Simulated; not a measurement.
Reactions of C2H7B2F (`BC(B)(C)F`).

Computed with an electronic-structure code on PBE0-D4/def2-TZVP structures; ΔE is electronic, products minus reactants. CCSD(T)/CBS is the MP2 limit (def2-TZVPP, def2-QZVPP) plus CCSD(T) − MP2 in def2-TZVPP, frozen cores. This one scheme is used for every species. Functionals use def2-TZVPP. B3LYP here is the variant with VWN-RPA as its local correlation; programs differ in this. One conformer a species, not always the lowest. Close contacts that the SMILES don't draw, and that count in the energies: Cl···B 2.08 Å in `BC(C)(F)Cl`; Cl···B 2.18 Å in `B[SiH](N)Cl`.

```json
{"reaction": "`BC(B)(C)F` + `C[SiH](C)CO` → `B[SiH](C)CO` + `BC(C)(C)F`", "ωB97M-V (kcal/mol)": "16.3", "B2PLYP (kcal/mol)": "13.6", "B3LYP-D4 (kcal/mol)": "13.3", "PBE-D4 (kcal/mol)": "17.8", "CCSD(T)/CBS(def2) (kcal/mol)": "13.3"}
{"reaction": "`BC(B)(C)F` + `COC=O` → `BC(=O)OC` + `BC(C)F`", "ωB97M-V (kcal/mol)": "1.9", "B2PLYP (kcal/mol)": "-1.4", "B3LYP-D4 (kcal/mol)": "-1.6", "PBE-D4 (kcal/mol)": "3.5", "CCSD(T)/CBS(def2) (kcal/mol)": "0.2"}
{"reaction": "`BC(B)(C)F` + `ClC1C[SiH2][SiH2]1` → `BC1C[SiH2][SiH2]1` + `BC(C)(F)Cl`", "ωB97M-V (kcal/mol)": "-8.5", "B2PLYP (kcal/mol)": "-8.8", "B3LYP-D4 (kcal/mol)": "-8.5", "PBE-D4 (kcal/mol)": "-10.5", "CCSD(T)/CBS(def2) (kcal/mol)": "-8.4"}
{"reaction": "`BC(B)(C)F` + `C#CS` → `BSC#C` + `BC(C)F`", "ωB97M-V (kcal/mol)": "-12.8", "B2PLYP (kcal/mol)": "-14.2", "B3LYP-D4 (kcal/mol)": "-12.6", "PBE-D4 (kcal/mol)": "-15.2", "CCSD(T)/CBS(def2) (kcal/mol)": "-14.3"}
{"reaction": "`BC(B)(C)F` + `C#CCBCC` → `BCBCC#C` + `BC(C)(C)F`", "ωB97M-V (kcal/mol)": "-8.4", "B2PLYP (kcal/mol)": "-7.7", "B3LYP-D4 (kcal/mol)": "-8.0", "PBE-D4 (kcal/mol)": "-12.2", "CCSD(T)/CBS(def2) (kcal/mol)": "-8.9"}
{"reaction": "`BC(B)(C)F` + CH₄ → `BC(C)(C)F` + BH₃", "ωB97M-V (kcal/mol)": "12.3", "B2PLYP (kcal/mol)": "10.3", "B3LYP-D4 (kcal/mol)": "10.7", "PBE-D4 (kcal/mol)": "17.7", "CCSD(T)/CBS(def2) (kcal/mol)": "10.1"}
{"reaction": "`BC(B)(C)F` + `N[SiH]([SiH3])Cl` → `B[SiH](N)Cl` + `BC(C)(F)[SiH3]`", "ωB97M-V (kcal/mol)": "8.1", "B2PLYP (kcal/mol)": "8.8", "B3LYP-D4 (kcal/mol)": "8.1", "PBE-D4 (kcal/mol)": "7.1", "CCSD(T)/CBS(def2) (kcal/mol)": "9.1"}
{"reaction": "`BC(B)(C)F` + `[OH][AlH2]` → `[BH2][AlH][OH]` + `BC(C)F`", "ωB97M-V (kcal/mol)": "10.7", "B2PLYP (kcal/mol)": "7.5", "B3LYP-D4 (kcal/mol)": "7.7", "PBE-D4 (kcal/mol)": "12.7", "CCSD(T)/CBS(def2) (kcal/mol)": "8.0"}
{"reaction": "`BC(B)(C)F` + `CN[SiH2]N` → `BN[SiH2]NC` + `BC(C)F`", "ωB97M-V (kcal/mol)": "-32.0", "B2PLYP (kcal/mol)": "-35.0", "B3LYP-D4 (kcal/mol)": "-34.9", "PBE-D4 (kcal/mol)": "-28.6", "CCSD(T)/CBS(def2) (kcal/mol)": "-33.2"}
{"reaction": "`BC(B)(C)F` + `C=[C](C)[AlH][CH3]` → `B[C](=C)[AlH][CH3]` + `BC(C)(C)F`", "ωB97M-V (kcal/mol)": "-4.3", "B2PLYP (kcal/mol)": "-6.7", "B3LYP-D4 (kcal/mol)": "-6.2", "PBE-D4 (kcal/mol)": "0.3", "CCSD(T)/CBS(def2) (kcal/mol)": "-6.5"}
```

Largest T1 diagnostic: 0.018, for `BC(=O)OC`.

Wall times of runs on species here (4 to 15 atoms): PBE-D4/def2-TZVPP single point (25 runs), 0.3 to 16 s each on 2 to 4 threads; B3LYP-D4/def2-TZVPP single point (25 runs), 0.4 to 26 s each on 2 to 4 threads; wB97M-V/def2-TZVPP single point (25 runs), 0.9 to 45 s each on 2 to 4 threads; CCSD(T)/def2-QZVPP single point (4 runs), 4.6 s to 2.2 min each on 2 threads; PBE0-D4/def2-TZVP relaxation (25 runs), 0.85 s to 3.4 min each on 2 to 4 threads; CCSD(T)/def2-TZVPP single point (25 runs), 0.55 s to 20 min each on 2 to 4 threads. They ran on various AMD EPYC, Arm Neoverse and Intel Xeon processors (where recorded). Some hosts were shared, so the times are rough. The program was a development build.
